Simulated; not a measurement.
Reactions of CH9NOSi2, SMILES `CO[SiH](N)[SiH3]`.

Isolated molecules relaxed with PBE0-D4/def2-TZVP; ΔE leaves out vibrations. CCSD(T)/CBS is the MP2 limit (def2-TZVPP, def2-QZVPP) plus CCSD(T) − MP2 in def2-TZVPP, frozen cores. This one scheme is used for every species. Functionals use def2-TZVPP. B3LYP here is the variant with VWN-RPA as its local correlation; programs differ in this. For Br, Ga, Ge, Mg outer-core shells are correlated without core-valence functions, which leaves a few kJ/mol of doubt a bond. Scalar relativity is left out up to krypton. Each species was taken in one conformer, which may not be the lowest.

```csv
reaction,CCSD(T)/CBS(def2) (eV)
`CO[SiH](N)[SiH3]` + `O[SiH](Cl)Cl` → `[SiH3]O[SiH](Cl)Cl` + `CO[SiH2]N`,-1.16
`CO[SiH](N)[SiH3]` + `CB[SiH](C)F` → `C[SiH](F)B[SiH3]` + `CO[SiH](C)N`,0.03
`CO[SiH](N)[SiH3]` + CH₃SH → `CS[SiH](N)[SiH3]` + CH₃OH,?
`CO[SiH](N)[SiH3]` → `OC([SiH3])N[SiH3]`,?
`CO[SiH](N)[SiH3]` + `[CH3][GaH][SH]` → `[CH3][Ga]([SiH3])[SH]` + `CO[SiH2]N`,?
`CO[SiH](N)[SiH3]` + `CCCC` → `CO[SiH2][SiH3]` + `CCC(C)N`,1.33
`CO[SiH](N)[SiH3]` + `[SH][Mg][Cl]` → `CO[SiH]([SiH3])Cl` + `[NH2][Mg][SH]`,0.95
`CO[SiH](N)[SiH3]` + `[OH][GeH2][SH]` → `[SiH3][O][GeH2][SH]` + `CO[SiH2]N`,-1.13
`CO[SiH](N)[SiH3]` + HBr → `N[SiH]([SiH3])Br` + CH₃OH,-0.07
`CO[SiH](N)[SiH3]` + `[NH2][GaH][SiH3]` → `[SiH3][NH][GaH][SiH3]` + `CO[SiH2]N`,-0.65
```

Question: Fill in the missing values. (An estimate is asked.)

Answer: the program gave: `CO[SiH](N)[SiH3]` + CH₃SH → `CS[SiH](N)[SiH3]` + CH₃OH: +0.36 eV; `CO[SiH](N)[SiH3]` → `OC([SiH3])N[SiH3]`: +1.75 eV; `CO[SiH](N)[SiH3]` + `[CH3][GaH][SH]` → `[CH3][Ga]([SiH3])[SH]` + `CO[SiH2]N`: -0.31 eV.

Largest T1 diagnostic: 0.015, for `[NH2][GaH][SiH3]`.

Wall times of runs on species here (2 to 16 atoms): PBE0-D4/def2-TZVPP single point (25 runs), 0.35 to 8.5 s each on 2 to 4 threads, plus one NVIDIA H100 GPU for 3 of the runs; PBE0-D4/def2-TZVP vibrational analysis (15 runs), 3.5 s to 4 min each on 2 to 4 threads. They ran on various AMD EPYC, Arm Neoverse and Intel Xeon processors (where recorded). Some hosts and some GPUs were shared, and the program was a development build.
